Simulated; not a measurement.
The nuclear charge of the mendelevium ion Md+ is varied continuously with 100 electrons held in [Rn] 5f13 7s1. Method: scalar-relativistic Kohn-Sham, r2SCAN, spin-polarised, spherical densities, finite nucleus; open shells are filled with parallel spins first (spin-orbit coupling, left out, can overturn this in heavy ions); meta-GGA in the generalised Kohn-Sham scheme; Fermi nuclear charge, rms radius 5.89 fm (estimated from 0.836 A^(1/3) + 0.57 fm); computed with a radial shooting solver on a logarithmic mesh with Libxc functionals. By the Hellmann-Feynman theorem dE/dZ = E(electron-nucleus)/Z, the electronic potential at the nucleus (averaged over a nucleus of fixed radius). The scalar-relativistic energy here is not variational (the density holds large components alone), so the two differ by a part that grows with Z.

Z      E (hartree)  E(electron-nucleus)/Z (hartree)  HOMO  e(HOMO) (eV)  <r> HOMO (bohr)
100.6  -35244.1741                         -903.069    5f        -6.610            1.120
100.8  -35427.9850                         -906.345    7s        -8.628            3.583
101    -35612.4761                         -909.627    7s       -10.128            3.467
101.2  -35797.6493                         -912.918    7s       -11.692            3.364
101.4  -35983.5065                         -916.218    7s       -13.316            3.271
101.6  -36170.0495                         -919.526    7s       -14.996            3.186
101.8  -36357.2804                         -922.844    7s       -16.730            3.109
102    -36545.2014                         -926.172    7s       -18.516            3.037

The central difference of E at Z = 101 is -924.161 hartree, to compare with the third column; the second derivative is -17.1 hartree.

Time and hardware: 8 timed runs behind this took 0.36 to 0.56 s of wall time each (median 0.39 s), on one thread (processor not recorded).
